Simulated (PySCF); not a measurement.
C3H9FSi (SMILES CCC[SiH2]F), singlet, at a GFN2-xTB geometry; PBE0/6-31G in PySCF.

This input is right and runs as meant.

PySCF was given this input:
```python
from pyscf import gto, scf, dft

mol = gto.M(
    atom='''
Si    0.98344795   -0.48385720    0.05591295
F     2.39591589    0.09738130   -0.46848746
C    -0.30072375    0.88068690   -0.24090346
C    -1.62136418    0.69437175    0.50509836
C    -2.35070158   -0.57570849    0.08876617
H     0.78028706   -1.68483745   -0.74318927
H     1.20201134   -0.75349245    1.47100229
H     0.13506407    1.83841344    0.05641099
H    -0.51123595    0.96284002   -1.31040407
H    -2.26801658    1.55490592    0.31136161
H    -1.43103789    0.66420644    1.58024836
H    -1.76853958   -1.45563613    0.35264126
H    -3.31697804   -0.64107507    0.58423513
H    -2.51633187   -0.58385676   -0.98646673
''',
    basis='6-31g',
    verbose=4,
)

mf = dft.RKS(mol)
mf.xc = 'pbe0'
mf.kernel()
```

It converges to -508.64368 Eh.

Edit:
```diff
 mf = dft.RKS(mol)
-mf.xc = 'pbe0'
+mf.xc = '25*HF + 0.75*PBE, PBE'
 mf.kernel()
```

### Question
What happens when this is run?

### Answer
Exact exchange was typed in per cent. The run ends without an error, but with the wrong result: -1954.15203 Eh against -508.64368 Eh for the correct input (-1445.51 Eh). Signs: functional in use 25*HF + 0.75*PBE, PBE in place of pbe0.

Edit:
```diff
 mf = dft.RKS(mol)
-mf.xc = 'pbe0'
+mf.xc = '0.25*HF + 0.75*PBE + PBE'
 mf.kernel()
```

### Question
What happens when this is run?

### Answer
The text has no comma between exchange and correlation. The run ends without an error, but with the wrong result: -559.87183 Eh against -508.64368 Eh for the correct input (-51.23 Eh). Signs: functional in use 0.25*HF + 0.75*PBE + PBE in place of pbe0.

Edit:
```diff
 mf = dft.RKS(mol)
-mf.xc = 'pbe0'
+mf = mf.define_xc_('0.25*HF + 0.75*PBE, PBE', xctype='GGA')
 mf.kernel()
```

### Question
Predict the outcome of the edited job.

### Answer
The hybrid was given through define_xc_ with an HF term. The run ends without an error, but the exact-exchange term is dropped: -496.40086 Eh against -508.64368 Eh for the correct input.
